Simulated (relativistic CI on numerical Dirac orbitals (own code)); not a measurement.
Radial Dirac CI calculation of U II.

Command:

```sh
python run_levels.py task.json out
```

Input:

```
atom U  Z=92  charge=1  electrons=91
nucleus A=238  rms_radius_fm=5.8571
hamiltonian dirac-coulomb  breit=on  qed=on  c_scale=10
orbitals kli  potential=per-configuration
slater_scale 1.2
correlation none
mixing on
grid step=0.0125 r_max=161.8
scf mixing=0.4 start=green max_iterations=150 tolerance=1e-05 node_fill=0.05
configurations
  [Rn] 5f3 7s2
  [Rn] 5f2 6d 7s2
  [Rn] 5f 6d2 7s2
  [Rn] 5f2 7s2 7p
  [Rn] 5f 7s2 7d2
end
```

Output:

```
SCF 1: [Rn] 5f3 7s2
 iter      energy (Ha)   residual   last orbital (Ha)
    1    -25674.809890   1.25e+00     -0.40774
    2    -25680.794608   3.87e-01     -0.36575
    3    -25681.241256   1.65e-01     -0.36483
    4    -25681.295580   2.23e-02     -0.37182
    5    -25681.287622   3.59e-02     -0.36573
    6    -25681.293804   1.49e-03     -0.36882
    7    -25681.294139   2.17e-04     -0.36902
    8    -25681.294117   2.83e-05     -0.36901
    9    -25681.294114   9.16e-07     -0.36901
SCF 2: [Rn] 5f2 6d 7s2
 iter      energy (Ha)   residual   last orbital (Ha)
    1    -25675.371485   1.13e+00     -0.40774
    2    -25680.510271   3.89e-01     -0.37528
    3    -25680.984403   1.61e-01     -0.37892
    4    -25681.033338   2.87e-02     -0.38621
    5    -25681.031241   6.13e-03     -0.38233
    6    -25681.032354   1.76e-03     -0.38316
    7    -25681.032290   5.26e-05     -0.38302
    8    -25681.032298   1.91e-05     -0.38302
    9    -25681.032296   7.74e-07     -0.38302
SCF 3: [Rn] 5f 6d2 7s2
 iter      energy (Ha)   residual   last orbital (Ha)
    1    -25675.668326   1.02e+00     -0.40774
    2    -25680.110710   3.89e-01     -0.38567
    3    -25680.607393   1.54e-01     -0.39267
    4    -25680.650592   3.38e-02     -0.39869
    5    -25680.649399   2.20e-03     -0.39524
    6    -25680.649856   8.95e-04     -0.39516
    7    -25680.649880   4.47e-05     -0.39521
    8    -25680.649887   2.25e-05     -0.39521
    9    -25680.649885   5.48e-07     -0.39520
SCF 4: [Rn] 5f2 7s2 7p
 iter      energy (Ha)   residual   last orbital (Ha)
    1    -25675.315018   1.08e+00     -0.30176
      ... 8 steps not shown
SCF 5: [Rn] 5f 7s2 7d2
 iter      energy (Ha)   residual   last orbital (Ha)
    1    -25674.901589   9.05e-01     -0.17724
    2    -25679.142342   3.88e-01     -0.19076
    3    -25679.671601   1.37e-01     -0.20527
    4    -25679.708082   3.03e-02     -0.21095
    5    -25679.705951   2.84e-03     -0.20922
    6    -25679.706662   1.85e-03     -0.20934
    7    -25679.706537   6.76e-05     -0.20933
    8    -25679.706533   5.27e-06     -0.20933
orbital energies (Ha): 5d3/2 -4.1551  5d5/2 -4.1522  6s -1.6208  6p1/2 -1.1146  6p3/2 -1.1124  7s -0.3690  5f5/2 -0.6568  5f7/2 -0.6564
configuration averages (Ha): Dirac-Coulomb, Breit, QED
  5f3                         -25681.294114    0.326814   10.128584
  5f2 6d                      -25681.032296    0.326857   10.129083
  5f 6d2                      -25680.649885    0.326905   10.129621
  5f2 7p                      -25680.821269    0.326865   10.129284
  5f 7d2                      -25679.706533    0.326913   10.129997
levels: no., configuration, term, J, E (cm-1), weight
   1 5f3                    4I*  9/2              0.0  1.00
   2 5f3                    4I*  11/2            43.1  1.00
   3 5f3                    4I*  13/2            93.8  1.00
   4 5f3                    4I*  15/2           152.2  1.00
   5 5f3                    4S*  3/2          12253.9  0.99
   6 5f3                    4F*  3/2          12334.6  1.00
   7 5f3                    4F*  5/2          12354.2  1.00
   8 5f3                    4F*  7/2          12381.3  1.00
   9 5f3                    4F*  9/2          12415.8  1.00
  10 5f3                    2H*  9/2          12589.6  0.99
  11 5f3                    2H*  11/2         12655.9  0.99
  12 5f3                    2G*  7/2          16624.0  0.99
  13 5f3                    2G*  9/2          16662.0  0.99
  14 5f3                    2K*  13/2         19456.3  1.00
lowest total energy -25670.953788 Ha
end: converged
```

Against the reference input this run has: speed of light × 10, Slater scale 1.2, SCF tolerance 1e-05. The reference run ends at -27988.098440 Ha with Breit and QED terms. With a changed speed of light or nuclear radius the levels are not those of the real ion, and the QED model is not rescaled.

With so few configurations and no correlation, terms lie too far apart (by 10 to 50 % or more near neutrality), their order can be wrong, and levels of other configurations are missing. Terms and fine structure of an open d or f shell near neutrality can be off by tens of per cent either way. Levels that differ in their count of f electrons can be misplaced by tens of thousands of cm⁻¹.
